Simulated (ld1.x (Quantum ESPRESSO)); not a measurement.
**fermium (Fm): excitation energies, all-electron against PAW**

| Property | Result |
| --- | --- |
| Element | fermium (Fm) |
| Generator | ld1.x (Quantum ESPRESSO) 7.5 |
| Type | PAW |
| Functional | LDA (PZ) |
| Relativity | fully relativistic |
| Frozen core | [Xe] 4f14 5d10 |
| Valence charge | 22 |
| Reference configuration | 5f12 6s2 6p6 6d0 7s1 7p0 (charge +1) |
| Partial waves | 6s (bound): rcut 1.75, rcutus 2.00 bohr; 7s (bound): rcut 1.75, rcutus 2.00 bohr; 6p (bound): rcut 2.65, rcutus 3.00 bohr; 7p (bound, empty): rcut 2.65, rcutus 3.00 bohr; 6d (bound, empty): rcut 2.05, rcutus 2.50 bohr; 6d channel at 4 Ry: rcut 2.05, rcutus 2.50 bohr; 5f (bound): rcut 1.50, rcutus 1.60 bohr; 5f channel at -0.25 Ry: rcut 1.50, rcutus 1.60 bohr |
| Local potential | all-electron potential smoothed inside 1.45 bohr (lloc = -1) |
| Core correction | a·sin(br)/r model core, default radius (ld1.x builds one for every PAW set, though the input has nlcc=.false.) |
| Augmentation charge | BESSEL, radius 1.65 bohr |

Open shells are filled in proportion to 2j + 1 (rel_dist='average').

Energies are relative to the spin-unpolarised reference configuration 5f12 6s2 6p6 6d0 7s1 7p0; without spin polarisation the order of configurations can differ from experiment. Not all tests gave a result: test run stopped at test 6 of 7 (negative rho), 1 before it not solved. Left out of the table: 5f11 6s2 6p6 6d0 7s0 7p0 (solver errors, printed error -4348 eV).

| valence configuration | charge | ΔE all-electron (eV) | error AE − PS (meV) |
| --- | --- | --- | --- |
| 5f12 6s2 6p6 6d0 7s2 7p0 | 0 | -7.034 | -2.1 |
| 5f12 6s2 6p6 6d0 7s0 7p0 | +2 | 12.920 | -12 |
| 5f12 6s2 6p6 6d0 7s1.5 7p0 | +0.5 | -4.221 | -0.9 |
| 5f12 6s2 6p6 6d0 7s1 7p1 | 0 | -3.573 | -761 |

These tests converged, but a pseudo level misses the all-electron one widely, so the file describes the atom poorly there or has found another state: 5f12 6s2 6p6 6d0 7s1 7p1: 7p by 1.8 eV.

The ghost test of this file was not conclusive.

Time and hardware: the run behind this took 4.9 s (wall time) on one thread (processor not recorded).
